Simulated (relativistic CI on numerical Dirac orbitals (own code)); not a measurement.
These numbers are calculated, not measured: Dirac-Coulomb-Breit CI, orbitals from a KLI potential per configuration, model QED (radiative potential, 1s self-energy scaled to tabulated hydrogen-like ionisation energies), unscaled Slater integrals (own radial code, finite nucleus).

The strongest absorption lines from the ground level of an ion, among the configurations computed and to levels below about 574 eV (vacuum wavelength in Å, gf): 51.731 (0.12), 55.855 (1.5), 60.515 (10), 62.770 (4.1), 76.968 (0.4), 83.990 (0.0021).

(1) Which ion is it?
A. Db²⁷⁺
B. Lr²⁵⁺
C. Md²³⁺
D. Bk¹⁹⁺

## Answers

(1) C. Md²³⁺ has 78 electrons and the ground level 5s2 5p6 5d10 1S_0; the strongest line goes to 5s2 5p6 5d9 5f 1P°_1. The pattern of lines fixes the number of electrons, and along that sequence the line energies rise steadily with the charge (about as its square where n changes within one kind of shell, about linearly where n is kept but much faster in heavy ions where fine structure, which grows about as Z⁴, sets the gap, and irregularly where shells cross), which fixes Z. Configurations outside the model, such as inner-shell arrays, can give stronger lines. At this charge energies of transitions that change n are usually good to better than 1 %, and those within a shell (Δn = 0) to a few per cent.

LS names give the leading component of a level, which can be under half, so a name can repeat, a term be missing and a line seem to break the LS rules.

Time and hardware: the calculation behind this took 1.1 s of wall time on one thread of Intel Xeon Platinum 8375C (Ice Lake). The host was shared with other jobs.
